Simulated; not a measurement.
Nd, septet (another spin typed on purpose, not shown lowest) (core potentials on Nd).

The program was given this input:
Input:
```yaml
crystal:
  periodic: [false, false, false]
  atoms:
    - {symbol: Nd, position_ang: [0.00000000, 0.00000000, 0.00000000]}
basis:
  gaussian:
    orbitals: def2-SV_P_.json
hamiltonian:
  xc: pbe
magnetization: {spin_polarized: true, initial_magnetization: 6}
```
The basis file holds def2-SV(P) in the JSON format of the Basis Set Exchange.

Q: What does this run give for the total energy, <S^2>?

A: 
```yaml
total_energy: -561.241891 Ha
"<S^2>": 12.001
```
